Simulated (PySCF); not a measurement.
IIn, triplet, at a GFN2-xTB geometry (such geometries of metal compounds can be far from the true shape) (the spin is typed, not shown lowest) (core potentials on I, In).

Here is a job for PySCF.
```python
from pyscf import gto, scf, dft

mol = gto.M(
    atom='''
In   -0.00000000   -0.00000000   -1.50442166
I     0.00000000    0.00000000    1.39088041
''',
    basis='def2-svp',
    ecp={'I': 'def2-svp', 'In': 'def2-svp'},
    spin=2,
    verbose=4,
)

mf = dft.UKS(mol)
mf.xc = 'camb3lyp'
mf.kernel()
```

Q: What does this run give for the Mulliken (on the basis functions themselves) charges in atom order, HOMO energy, number of basis functions?

A: 
```
Quantity                                                                         Value
------------------------------------------------------------------  ------------------
Mulliken (on the basis functions themselves) charges in atom order  In1 0.02, I2 -0.02
HOMO energy                                                                   -3.50 eV
number of basis functions                                                           52
```

These values belong to the state on which the SCF converged, which isn't shown to be the lowest.
